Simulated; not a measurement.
The gradient vanishes at this geometry of C3H3F3.

```xyz
9

C     -1.3548     0.1882    -0.3513
C     -0.1275     0.5918    -0.0291
C      0.9903    -0.3737     0.2551
F      1.2596    -1.1817    -0.8081
F      2.1376     0.2884     0.5582
F      0.7100    -1.1964     1.3041
H     -2.1482     0.9080    -0.5526
H     -1.6093    -0.8706    -0.4247
H      0.1423     1.6459     0.0484
```
Charge 0, spin multiplicity 1.

### Question
Minimum or saddle, according to PBE-D3(BJ)/def2-TZVP, restricted?

### Answer
First-order saddle, 103i cm⁻¹. Vibrational wavenumbers (cm⁻¹): 103i, 232, 310, 410, 476, 534, 605, 669, 781, 945, 970, 986, 1080, 1127, 1220, 1284, 1406, 1665, 3085, 3126, 3175. The lowest imaginary mode moves mainly H8, H9. Stepping along it and relaxing lowers the energy by 7.80 kJ/mol: the bonds are kept (that point against this one: another conformation, C–C–C–F torsions 0/121° against 60/180°), and the point group is then Cs (minimum). The finite-difference Hessian keeps the D3 coordination weights fixed.
